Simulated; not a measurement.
Polarisability of the bohrium ion Bh+, [Rn] 5f14 6d4 7s2, at imaginary frequency. Method: scalar-relativistic Kohn-Sham, LDA (Slater exchange, Perdew-Wang correlation), spin-polarised, spherical densities, finite nucleus; open shells are filled with parallel spins first (spin-orbit coupling, left out, can overturn this in heavy ions); Fermi nuclear charge, rms radius 5.97 fm (estimated from 0.836 A^(1/3) + 0.57 fm); computed with a radial shooting solver on a logarithmic mesh with Libxc functionals. Response by self-consistent Sternheimer equations with the Hartree and adiabatic LDA kernel, the relativistic mass of each level held fixed and spin-orbit coupling left out.

w (hartree)  alpha1(iw) (bohr^3)
0.00266                    31.20
0.0143                     31.16
0.0360                     30.92
0.0697                     30.17
0.118                      28.47
0.186                      25.41
0.280                      21.07
0.413                      16.14
0.605                      11.51
0.892                      7.702
1.35                       4.832
2.12                       2.791
3.59                       1.416
6.94                      0.5622
17.5                      0.1287

Static values: alpha1 = 31.20 bohr^3 (4.624 angstrom^3; uncoupled 60.62). C6 = 337.1, triple-dipole C9 = 7221 atomic units. One-pole (London) frequency 4 C6 / (3 alpha1^2) = 0.462 hartree, against 0.517 for minus the highest occupied eigenvalue.

The run behind this needed 3.4 s of wall time on one thread (processor not recorded).
